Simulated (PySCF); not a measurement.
Isomers of C4H14OSSi2.

All values: PBE0/pcSseg-1 (PySCF) at GFN2-xTB geometries, gas phase, one conformer each.

Problem. Rank by LUMO energy, highest first.
A. `[CH3:1][CH2:2][Si@@H:3]([OH:4])[S:5][CH2:6][SiH2:7][CH3:8]` with C1–C2–Si3–O4 57°, C2–Si3–O4–H 56°, C2–Si3–S5–C6 -174°, Si3–S5–C6–Si7 153°, S5–C6–Si7–C8 58°
B. `[CH3:1][CH:2]([CH3:3])[C@@H:4]([SiH3:5])[O:6][SiH2:7][SH:8]` with C1–C2–C4–Si5 71°, C2–C4–O6–Si7 59°, C4–O6–Si7–S8 174°, O6–Si7–S8–H -22°
C. `[CH3:1][CH:2]([CH3:3])[CH2:4][Si@@H:5]([OH:6])[SiH2:7][SH:8]` with C1–C2–C4–Si5 174°, C2–C4–Si5–O6 -154°, C4–Si5–O6–H -56°, C4–Si5–Si7–S8 78°, Si5–Si7–S8–H 180°
D. `[CH3:1][S@@:2](=[O:3])[CH2:4][CH2:5][CH:6]([SiH3:7])[SiH3:8]` with C1–S2–C4–C5 -72°, S2–C4–C5–C6 -164°, C4–C5–C6–Si7 -63°

Solution. A (0.49 eV), D (0.32 eV), B (0.16 eV), C (-0.64 eV).

Problem. Rank by the highest IAO charge on any atom, lowest value first.
A. `[CH3:1][CH:2]([CH3:3])[C@@H:4]([SiH3:5])[O:6][SiH2:7][SH:8]` with C1–C2–C4–Si5 71°, C2–C4–O6–Si7 59°, C4–O6–Si7–S8 174°, O6–Si7–S8–H -22°
B. `[CH3:1][CH2:2][Si@@:3]([OH:4])([CH2:5][SiH3:6])[S:7][CH3:8]` with C1–C2–Si3–O4 -173°, C2–Si3–O4–H -54°, C2–Si3–C5–Si6 -58°, C2–Si3–S7–C8 174°
C. `[CH3:1][CH:2]([CH3:3])[CH2:4][Si@@H:5]([OH:6])[SiH2:7][SH:8]` with C1–C2–C4–Si5 174°, C2–C4–Si5–O6 -154°, C4–Si5–O6–H -56°, C4–Si5–Si7–S8 78°, Si5–Si7–S8–H 180°
D. `[CH3:1][S@@:2](=[O:3])[CH2:4][CH2:5][CH:6]([SiH3:7])[SiH3:8]` with C1–S2–C4–C5 -72°, S2–C4–C5–C6 -164°, C4–C5–C6–Si7 -63°
E. `[CH3:1][CH2:2][Si@@H:3]([OH:4])[S:5][CH2:6][SiH2:7][CH3:8]` with C1–C2–Si3–O4 57°, C2–Si3–O4–H 56°, C2–Si3–S5–C6 -174°, Si3–S5–C6–Si7 153°, S5–C6–Si7–C8 58°

Solution. C (+0.886 e), A (+0.945 e), E (+1.055 e), D (+1.085 e), B (+1.169 e).

Problem. Rank by HOMO energy, highest first.
A. `[CH3:1][CH:2]([CH3:3])[C@@H:4]([SiH3:5])[O:6][SiH2:7][SH:8]` with C1–C2–C4–Si5 71°, C2–C4–O6–Si7 59°, C4–O6–Si7–S8 174°, O6–Si7–S8–H -22°
B. `[CH3:1][CH:2]([CH3:3])[CH2:4][Si@@H:5]([OH:6])[SiH2:7][SH:8]` with C1–C2–C4–Si5 174°, C2–C4–Si5–O6 -154°, C4–Si5–O6–H -56°, C4–Si5–Si7–S8 78°, Si5–Si7–S8–H 180°
C. `[CH3:1][CH2:2][Si@@:3]([OH:4])([CH2:5][SiH3:6])[S:7][CH3:8]` with C1–C2–Si3–O4 -173°, C2–Si3–O4–H -54°, C2–Si3–C5–Si6 -58°, C2–Si3–S7–C8 174°

Solution. C (-6.66 eV), B (-7.06 eV), A (-7.21 eV).

All values together:

```csv
SMILES,μ (D),HOMO (eV),LUMO (eV),lowest IAO charge (e),highest IAO charge (e),lowest Hirshfeld charge (e),highest Hirshfeld charge (e)
CC[Si@@](O)(C[SiH3])SC,0.81,-6.66,0.60,-0.841 (C),+1.169 (Si),-0.299 (O),+0.410 (Si)
CC[Si@@H](O)SC[SiH2]C,0.98,-6.76,0.49,-0.788 (O),+1.055 (Si),-0.298 (O),+0.385 (Si)
CCCC[Si@@H](O)[SiH2]S,2.48,-7.07,-0.68,-0.783 (O),+0.886 (Si),-0.306 (O),+0.337 (Si)
C[S@@](=O)CCC([SiH3])[SiH3],3.17,-6.68,0.32,-0.905 (O),+1.085 (S),-0.358 (O),+0.337 (S)
CC(C)C[Si@@H](O)[SiH2]S,2.33,-7.06,-0.64,-0.794 (O),+0.886 (Si),-0.310 (O),+0.343 (Si)
CC(C)[C@@H]([SiH3])O[SiH2]S,2.99,-7.21,0.16,-0.652 (O),+0.945 (Si),-0.210 (O),+0.371 (Si)
```

Conformers: `[CH3:1][CH2:2][Si@@:3]([OH:4])([CH2:5][SiH3:6])[S:7][CH3:8]` with C1–C2–Si3–O4 -173°, C2–Si3–O4–H -54°, C2–Si3–C5–Si6 -58°, C2–Si3–S7–C8 174°; `[CH3:1][CH2:2][Si@@H:3]([OH:4])[S:5][CH2:6][SiH2:7][CH3:8]` with C1–C2–Si3–O4 57°, C2–Si3–O4–H 56°, C2–Si3–S5–C6 -174°, Si3–S5–C6–Si7 153°, S5–C6–Si7–C8 58°; `[CH3:1][CH2:2][CH2:3][CH2:4][Si@@H:5]([OH:6])[SiH2:7][SH:8]` with C1–C2–C3–C4 -179°, C2–C3–C4–Si5 180°, C3–C4–Si5–O6 174°, C4–Si5–O6–H 65°, C4–Si5–Si7–S8 -145°; `[CH3:1][S@@:2](=[O:3])[CH2:4][CH2:5][CH:6]([SiH3:7])[SiH3:8]` with C1–S2–C4–C5 -72°, S2–C4–C5–C6 -164°, C4–C5–C6–Si7 -63°; `[CH3:1][CH:2]([CH3:3])[CH2:4][Si@@H:5]([OH:6])[SiH2:7][SH:8]` with C1–C2–C4–Si5 174°, C2–C4–Si5–O6 -154°, C4–Si5–O6–H -56°, C4–Si5–Si7–S8 78°, Si5–Si7–S8–H 180°; `[CH3:1][CH:2]([CH3:3])[C@@H:4]([SiH3:5])[O:6][SiH2:7][SH:8]` with C1–C2–C4–Si5 71°, C2–C4–O6–Si7 59°, C4–O6–Si7–S8 174°, O6–Si7–S8–H -22°.

Cost: 6 timed runs behind this (PBE0/pcSseg-1 NMR shielding; inputs of 22 atoms) took 53 to 98 s of wall time each (median 90 s), on one thread of Arm Neoverse N1 or Arm Neoverse V1. The hosts were shared, so the times are rough.
